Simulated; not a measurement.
Task: The mean radii <r> (bohr) of the occupied orbitals of an atom or ion are listed with their occupations. Calculated with a radial shooting solver on a logarithmic mesh with Libxc functionals: scalar-relativistic Kohn-Sham, exchange-only LDA, spin-polarised, spherical densities, point nucleus.

| orbital | occ. | <r> |
|---|---|---|
| 1s up | 1 | 0.01245 |

Name the element and its charge. Open shells, if any, are filled with parallel spins first.

Result: Z = 97, berkelium, charge +96: Bk96+ in 1s1. The 1s radius gives Z: for a bare nucleus <r> = (2 gamma + 1)/(2Z) with gamma = sqrt(1 - (Z/c)^2), 0.01244 bohr for Z = 97, and the self-interaction of the functional makes it slightly larger (0.01245 here). The occupations add up to 1, and the charge is Z minus that.

The calculation behind this took 0.02 s (wall time) on one thread (processor not recorded).
